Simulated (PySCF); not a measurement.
A PySCF script (with the pyscf-properties extension) for the NMR shieldings of `B1[C@H](CCCBr)CCC1`, C7H14BBr, on a GFN2-xTB geometry:

```python
import basis_set_exchange as bse
import numpy as np
from pyscf import gto, dft
from pyscf.prop import nmr

atoms = """
Br    4.206824    1.420703   -0.174233
C     3.408400   -0.346393    0.094587
C     1.992963   -0.252367    0.631651
C     1.029622    0.394517   -0.362949
C    -0.410087    0.457346    0.153933
B    -1.456243    1.300622   -0.682046
C    -2.798113    0.484154   -0.681057
C    -2.580630   -0.635673    0.349276
C    -1.079018   -0.922758    0.315625
H     3.436089   -0.838418   -0.877088
H     4.070713   -0.863914    0.787567
H     1.662700   -1.270212    0.855953
H     1.992265    0.315463    1.565736
H     1.370282    1.409674   -0.579622
H     1.049493   -0.169297   -1.299883
H    -0.378442    0.929122    1.147236
H    -1.259147    2.326036   -1.201570
H    -2.920858    0.040642   -1.674940
H    -3.716517    1.040473   -0.493129
H    -2.855592   -0.271239    1.341182
H    -3.175058   -1.525668    0.141263
H    -0.842805   -1.538889   -0.555645
H    -0.751595   -1.456938    1.208234
"""
names = dict.fromkeys(["Br", "C", "B", "H"], "pcSseg-1")
basis = {el: gto.basis.parse(bse.get_basis(n, elements=[el], fmt="nwchem")) for el, n in names.items()}
mol = gto.M(atom=atoms, basis=basis, charge=0, verbose=0)
mf = dft.RKS(mol, xc="PBE0")
mf.grids.level = 2
mf.grids.alignment = dft.numint.BLKSIZE   # the property module wants whole blocks of grid points
mf.conv_tol = 1e-9
mf.kernel()

calc = nmr.RKS(mf)   # GIAO
C = mf.mo_coeff
Co = C[:, mf.mo_occ > 0]
resp = mf.gen_response(singlet=True, hermi=2)
def vind(x):   # induced exchange potential for any number of trial vectors
    d = np.einsum("pi,xij,qj->xpq", C, 2 * x.reshape(-1, C.shape[1], Co.shape[1]), Co, optimize=True)
    return np.einsum("xpq,pi,qj->xij", resp(d - d.transpose(0, 2, 1)), C, Co, optimize=True).ravel()
mo1, _ = nmr.rhf.solve_mo1(calc, with_cphf=vind)
sigma = calc.kernel(mo1)
for i, s in enumerate(sigma):   # ppm
    w = np.linalg.eigvalsh((s + s.T) / 2)
    print("%2d %-2s iso %8.1f  s11 %8.1f  s22 %8.1f  s33 %8.1f" % (i, mol.atom_pure_symbol(i), w.mean(), *w))
```

Problem. What does it print?

Solution. 
```
 0 Br iso   2355.0  s11   1856.3  s22   2194.9  s33   3013.9
 1 C  iso    138.2  s11    103.4  s22    146.7  s33    164.4
 2 C  iso    148.1  s11    137.7  s22    143.7  s33    162.9
 3 C  iso    152.3  s11    140.3  s22    149.7  s33    167.0
 4 C  iso    136.4  s11    115.4  s22    138.3  s33    155.4
 5 B  iso      4.1  s11    -69.5  s22    -26.4  s33    108.1
 6 C  iso    153.0  s11    139.4  s22    151.1  s33    168.5
 7 C  iso    156.0  s11    130.5  s22    163.1  s33    174.3
 8 C  iso    149.1  s11    126.3  s22    154.6  s33    166.3
 9 H  iso     28.3  s11     21.8  s22     27.9  s33     35.3
10 H  iso     27.8  s11     20.0  s22     27.8  s33     35.6
11 H  iso     29.7  s11     23.2  s22     30.4  s33     35.5
12 H  iso     30.2  s11     25.4  s22     31.3  s33     33.9
13 H  iso     28.6  s11     21.1  s22     30.1  s33     34.7
14 H  iso     30.9  s11     26.0  s22     32.4  s33     34.4
15 H  iso     30.7  s11     25.5  s22     31.7  s33     35.0
16 H  iso     23.5  s11     16.9  s22     26.0  s33     27.5
17 H  iso     30.7  s11     25.9  s22     28.7  s33     37.5
18 H  iso     29.7  s11     24.8  s22     28.2  s33     36.2
19 H  iso     30.2  s11     25.1  s22     28.9  s33     36.5
20 H  iso     29.5  s11     24.4  s22     27.7  s33     36.5
21 H  iso     30.7  s11     25.3  s22     31.8  s33     35.1
22 H  iso     29.4  s11     23.7  s22     30.5  s33     33.9
```

These numbers come from an equivalent density-fitted implementation of the same equations, which agrees with the script to about 0.01 ppm for H and up to a few tenths of a ppm for heavy atoms, so last digits may differ.

Relativistic effects, spin–orbit coupling among them, are left out; they matter for Br and for the light atoms bonded to it.

Size and cost of the density-fitted run: 247 basis functions, 64 s wall time on 1 thread of an Arm Neoverse V2, shared host; peak memory 1.1 GiB.
